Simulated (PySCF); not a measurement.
## The terms of a Kohn-Sham energy

System: aziridine (C2H5N), singlet, geometry from GFN2-xTB. Level: DF-M062X/6-311++G** (PySCF). Sums are taken with unrounded values, so a last digit can differ.

Terms (Eh): nuclear repulsion 76.84327; one-electron energy (kinetic and electron-nucleus) -331.47458; Coulomb (Hartree) energy 140.33119; total -133.89718. The molecule has 24 electrons.

Task: Work out the exchange-correlation energy, any exact exchange included, and the exchange-correlation energy per electron.

Result: The four terms add up to the total, so the missing one is -133.89718 - ((76.84327) + (-331.47458) + (140.33119)) = -19.59705 Eh. With 24 electrons the exchange-correlation energy is -0.817 Eh or -22.2 eV an electron, 14.6 % of the total energy.
